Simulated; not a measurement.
Gas-phase electronic energies from the program, PBE0-D4/def2-TZVP geometries. CCSD(T)/CBS is the MP2 limit (def2-TZVPP, def2-QZVPP) plus CCSD(T) − MP2 in def2-TZVPP, frozen cores. DFT in def2-TZVPP. def2 core potentials past Kr. For Br, I, In outer-core shells are correlated without core-valence functions, which leaves a few kJ/mol of doubt a bond. Scalar relativity is left out up to krypton. Each species was taken in one conformer, which may not be the lowest.

Consider the substitution at a C–In bond: `F[CH2][InH][I]` + HBr → `FCBr` + `[InH2][I]`.

**Question.** Is it downhill or uphill in electronic energy at CCSD(T)/CBS, and by how much? (Best estimate.)

**Answer.** The calculation gave: Uphill: ΔE = +22.8 kJ/mol.

**Question.** What do these levels give: PBE-D4, CAM-B3LYP-D4, BHLYP, RPA@PBE/def2-TZVPP, HF/def2-SVP, CCSD/CBS(def2)? (Estimate.)

**Answer.** The calculation gave: PBE-D4 17.2, CAM-B3LYP-D4 17.6, BHLYP 14.2, RPA@PBE/def2-TZVPP 19.1, HF/def2-SVP 12.9, CCSD/CBS(def2) 22.5 kJ/mol.

Largest T1 diagnostic among the species: 0.012.

Leaving LDA and LC-ωPBE aside and taking each functional with its dispersion term where it has one, the values, not all of them listed here, spread over 9.3 kJ/mol, from B97M-V to BLYP-D4. In def2-TZVPP, CCSD(T) changes the Hartree–Fock value by +12.5 kJ/mol (the triples alone add +0.4 kJ/mol) and MP2 changes it by +14.3 kJ/mol. From BLYP to BHLYP (50 % exact exchange), in def2-TZVPP and without D4, ΔE moves by −3.3 kJ/mol.

Wall-clock times of runs on species here (2 to 7 atoms): BLYP-D4/def2-TZVPP single point (4 runs), 0.44 to 3.1 s each; CAM-B3LYP-D4/def2-TZVPP single point (4 runs), 0.53 to 4.6 s each; MP2/def2-QZVPP single point (3 runs), 5.5 to 19 s each; PBE0-D4/def2-TZVP vibrational analysis (4 runs), 3.5 s to 2.6 min each. They ran on 2 threads of AMD EPYC 7R13 or Arm Neoverse V2 (where recorded). Some hosts were shared, and the program was a development build.
